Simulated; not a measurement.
Calculated with an electronic-structure code (gas phase, PBE0-D4/def2-TZVP geometries, no zero-point term in ΔE). CBS: MP2 limit from def2 TZ/QZ plus the TZ coupled-cluster correction, frozen cores. This one scheme is used for every species. Functionals use def2-TZVPP. B3LYP here is the variant with VWN-RPA as its local correlation; programs differ in this. def2 core potentials past Kr. For Sn outer-core shells are correlated without core-valence functions, which leaves a few kJ/mol of doubt a bond. Each species was taken in one conformer, which may not be the lowest.

Consider the formal exchange of groups at the Sn–N bond: `[NH2][Sn]([OH])([OH])[Cl]` + CH₄ → `[CH3][Sn]([OH])([OH])[Cl]` + NH₃.

Is it downhill or uphill in electronic energy at CCSD(T)/CBS, and by how much? (Estimate.)

The program gave: Uphill: ΔE = +6.3 kJ/mol.

What do these levels give: LDA (SPW92), B97M-V, r2SCANh-D4, r2SCAN0-D4, BHLYP-D4, CAM-B3LYP-D4, ωB97M-V, PBE0, B3LYP, r2SCANh, CCSD(T)/def2-SVP, MP2/CBS(def2)? (Estimate.)

The program gave: LDA (SPW92) 5.3, B97M-V 12.6, r2SCANh-D4 9.3, r2SCAN0-D4 7.9, BHLYP-D4 9.1, CAM-B3LYP-D4 9.7, ωB97M-V 6.8, PBE0 5.8, B3LYP 9.4, r2SCANh 9.4, CCSD(T)/def2-SVP 13.2, MP2/CBS(def2) 5.6 kJ/mol.

Largest T1 diagnostic among the species: 0.013.

At CCSD(T), def2-SVP lies +6.9 kJ/mol from the extrapolated value and def2-TZVPP +1.0 kJ/mol. In def2-TZVPP, CCSD(T) changes the Hartree–Fock value by −5.5 kJ/mol (the triples alone add +0.5 kJ/mol) and MP2 changes it by −6.1 kJ/mol.

Wall times of runs on species here (4 to 10 atoms): PBE0-D4/def2-TZVPP single point (4 runs), 0.25 to 3.4 s each; B3LYP-D4/def2-TZVPP single point (4 runs), 0.4 to 4.9 s each; B97M-V/def2-TZVPP single point (4 runs), 1 to 9 s each; PBE0-D4/def2-TZVP vibrational analysis (4 runs), 1.7 s to 2.6 min each. They ran on 2 to 4 threads of various AMD EPYC, Arm Neoverse and Intel Xeon processors (where recorded). Some hosts were shared, and the program was a development build.
